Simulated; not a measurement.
`O=C[O][SnH3]` + `N[SiH](O)F` → `N[SiH](F)[O][SnH3]` + `O=CO`  (ligand exchange at the Sn–O bond)

Isolated molecules relaxed with PBE0-D4/def2-TZVP; ΔE leaves out vibrations. CBS: MP2 limit from def2 TZ/QZ plus the TZ coupled-cluster correction, frozen cores. This one scheme is used for every species. Functionals use def2-TZVPP. B3LYP here is the variant with VWN-RPA as its local correlation; programs differ in this. def2 core potentials past Kr. For Sn outer-core shells are correlated without core-valence functions, which leaves a few kJ/mol of doubt a bond. One conformer a species, not always the lowest.

`O=C[O][SnH3]`:

Cartesian coordinates in Å:
```
O -0.588 -1.619 0.216
C -0.264 -0.960 1.182
O 0.186 0.258 1.107
Sn 0.218 0.772 -0.883
H -0.325 -1.345 2.211
H -1.370 0.774 -1.474
H 1.318 -0.232 -1.690
H 0.825 2.351 -0.669
```

`N[SiH](O)F`:

Z-matrix (Å, degrees):
```
Si
O 1 1.629
F 1 1.596 2 112.6
N 1 1.699 2 110.7 3 116.3
H 1 1.474 2 104.5 3 -115.6
H 2 0.959 1 117.0 3 -71.5
H 4 1.007 1 120.5 2 -153.1
H 4 1.006 1 121.6 2 56.5
```

`N[SiH](F)[O][SnH3]`:

```xyz
11

N     1.484    0.132    0.839
Si    0.523   -1.202    0.368
F     1.283   -1.784   -0.912
O    -0.969   -0.708    0.019
Sn   -1.506    0.986   -0.850
H     1.264    0.654    1.672
H     2.478    0.112    0.676
H     0.415   -2.318    1.331
H    -1.411    2.191    0.350
H    -0.456    1.264   -2.160
H    -3.107    0.674   -1.333
```

`O=CO`:

```xyz
5

O    -0.949   -0.307    0.889
C    -0.397   -0.012   -0.129
O     0.920    0.159   -0.267
H    -0.897    0.160   -1.092
H     1.323    0.000    0.599
```

| level | ΔE (kJ/mol) |
| --- | --- |
| ωB97X-V | 6.3 |
| B3LYP | 8.1 |
| HF/def2-TZVPP | 0.9 |
| CCSD/def2-TZVPP | 4.5 |
| MP2/def2-QZVPP | 7.8 |
| SCS-MP2/def2-QZVPP | 5.6 |
| HF/CBS(def2) | 0.8 |
| CCSD/CBS(def2) | 5.9 |

Task: What does CCSD(T)/CBS give? (Best estimate.)

Result: The calculation gave: +7.6 kJ/mol. The listed levels differ from it by -1.3, 0.5, -6.7, -3.1, 0.2, -2.0, -6.8, -1.7 kJ/mol.

Largest T1 diagnostic among the species: 0.017.

In def2-TZVPP, CCSD(T) changes the Hartree–Fock value by +5.3 kJ/mol (the triples alone add +1.7 kJ/mol) and MP2 changes it by +6.1 kJ/mol.

CCSD(T)/CBS has its own doubt, a few kJ/mol and more with outer-core shells, so smaller differences from it don't rank the levels.

Wall times of runs on species here (5 to 11 atoms): PBE0-D4/def2-TZVPP single point (4 runs), 1.6 to 6 s each on 2 threads; CCSD(T)/def2-TZVPP single point (4 runs), 3.2 s to 2.8 min each on 2 threads, plus one NVIDIA H100 GPU for 2 of the runs; PBE0-D4/def2-TZVP relaxation (4 runs), 11 to 49 s each on 2 threads, plus one NVIDIA H100 GPU for one of the runs; CCSD(T)/def2-QZVPP single point (2 runs), 13 s to 8 min each on 2 threads, plus one NVIDIA H100 GPU for one of the runs. They ran on various AMD EPYC and Arm Neoverse processors. The hosts and some GPUs were shared with other jobs. The program was a development build.
